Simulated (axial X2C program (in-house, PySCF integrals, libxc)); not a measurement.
**HAt⁺: from the spin-free to the two-component result**

All values were computed with an axial X2C code built on PySCF integrals. Spin-free means the one-electron spin-free X2C Hamiltonian; two-component (2c) means X2C with spin–orbit coupling and atomic mean-field two-electron Coulomb and Gaunt terms, so the difference of the two also holds small scalar two-electron terms. Basis: At dyall-cv3z [12s14p10d5f1g], H dyall-v3z [6s2p1d] (cores contracted in-house); Gaussian nuclei, density fitting, unrestricted open shells. Masses: At 209.987 u, H 1.008 u.

Spin-free state: M_S = 1/2, Λ = 1 (beyond evenly filled blocks: π+α, π+β, π-α); fragments At+ + H.

```json
{"level": "PBE0", "Re (Å)": "1.717", "ωe (cm⁻¹)": "2100.8", "De (eV)": "2.960", "μ (D)": "0.81"}
{"level": "B3LYP", "Re (Å)": "1.724", "ωe (cm⁻¹)": "2063.1", "De (eV)": "3.091", "μ (D)": "0.77"}
```

Dipoles are positive if H is the positive end and refer to the centre of mass.

(1) Within this multiplet, which Ω should lie lowest by the rule for regular and inverted multiplets?

Two-component determinant lowest at the distance of the search:

Ω = 3/2 (⟨Sz⟩ = 0.51, ⟨Lz⟩ = 0.99 at PBE0); fragments At+ + H.

```tsv
level	Re (Å)	ωe (cm⁻¹)	μ (D)
PBE0	1.745	1969.4	0.57
B3LYP	1.755	1923.0	0.53
```

(2) From the two tables, how do the constants change at the PBE0 level (2c against spin-free)?

Occupations by symmetry block were frozen at the best pattern of an incomplete PBE0 search. De is counted from the lowest determinant-based energies of the atoms at the same level, without counterpoise correction. De is not given where an atomic determinant may have missed its ground term or J level, or where the truncated virtual space spoils (T). Density functionals use the spin component along the axis (collinear). The functionals have no current-density term, which raises determinants with orbital currents, atoms included.

Results:

(1) The open π shell holds three electrons, one hole, so the multiplet is inverted: Ω = Λ + 1/2 = 3/2. The PBE0 2c search agrees.

(2) At the PBE0 level Re increases by 0.028 Å and ωe goes down by 131.4 cm⁻¹.

Cost: 4 timed runs behind this (inputs of 2 atoms) took 3.7 to 5.3 s of wall time each, on one thread of Arm Neoverse V1. The hosts were shared with other jobs.
